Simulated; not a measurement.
Reactions of C3H6OSe (`CC(O)=C[SeH]`).

Program: an electronic-structure code. Geometries: PBE0-D4/def2-TZVP. ΔE: electronic, gas phase. CCSD(T)/CBS adds triple-zeta CCSD(T) − MP2 to the extrapolated MP2 energy (def2 sets, frozen cores). This one scheme is used for every species, atoms too. Double bonds are as drawn, so ΔE can hold a change between cis and trans. Functionals use def2-TZVPP. Open shells (•) are unrestricted, without spin–orbit coupling. Spin–orbit coupling would lower the free atoms: a little for C, O; clearly for Se. Elements past krypton have def2 core potentials. Bonds to Br, Ga, In, Se are less sure, by a few kJ/mol each and by 10 to 20 or more in all where they break to atoms, as the def2 sets lack core-valence functions. Scalar relativity is left out up to krypton. One conformer a species, not always the lowest.

```csv
reaction,ωB97X-V (eV),HF/CBS(def2) (eV),B2PLYP (eV),ωB97M-V (eV)
`C/C(O)=C\[SeH]` → `CC1OC[Se]1`,0.40,0.58,0.51,0.48
`C/C(O)=C\[SeH]` + HBr → `C/C(O)=C/Br` + H₂Se,-0.08,-0.09,-0.10,-0.08
`C/C(O)=C\[SeH]` + `C=CF` → `C=C(F)[SeH]` + `C=C(C)O`,-0.06,-0.05,-0.08,-0.07
`C/C(O)=C\[SeH]` → 3 C• + 6 H• + O• + Se•,43.65,30.89,43.13,43.66
`C/C(O)=C\[SeH]` + `[CH3][GaH][F]` → `[CH3][Ga]([F])[SeH]` + `C=C(C)O`,-1.63,-1.81,-1.70,-1.64
`C/C(O)=C\[SeH]` + `[F][InH][Cl]` → `[F][In]([Cl])[SeH]` + `C=C(C)O`,-1.53,-1.75,-1.62,-1.55
`C/C(O)=C\[SeH]` → `OC1([SeH])CC1`,0.38,0.61,0.55,0.45
`C/C(O)=C\[SeH]` + H₂S → `C/C(S)=C\[SeH]` + H₂O,-0.06,0.05,-0.13,-0.09
`C/C(O)=C\[SeH]` + HCl → `C/C(O)=C/Cl` + H₂Se,-0.03,-0.05,-0.03,-0.02
`C/C(O)=C\[SeH]` → `C[Se]C(C)=O`,-0.67,-0.62,-0.72,-0.62
```

**Question.** Give the CCSD(T)/CBS values in the same order. (Best estimate.)

**Answer.** The calculation gave: 0.47, -0.07, -0.04, 43.66, -1.69, -1.62, 0.50, -0.24, 0.02, -0.62 eV.

Largest T1 diagnostic: 0.015, for `[F][InH][Cl]`.

Wall-clock times of runs on species here (2 to 11 atoms): PBE0-D4/def2-TZVPP single point (19 runs), 0.2 to 5.5 s each on 2 to 4 threads; PBE0-D4/def2-TZVP vibrational analysis (15 runs), 0.8 s to 3.1 min each on 2 to 4 threads, plus one NVIDIA H100 GPU for one of the runs. They ran on various AMD EPYC, Arm Neoverse and Intel Xeon processors (where recorded). Some hosts and some GPUs were shared, so the times are rough. The program was a development build.
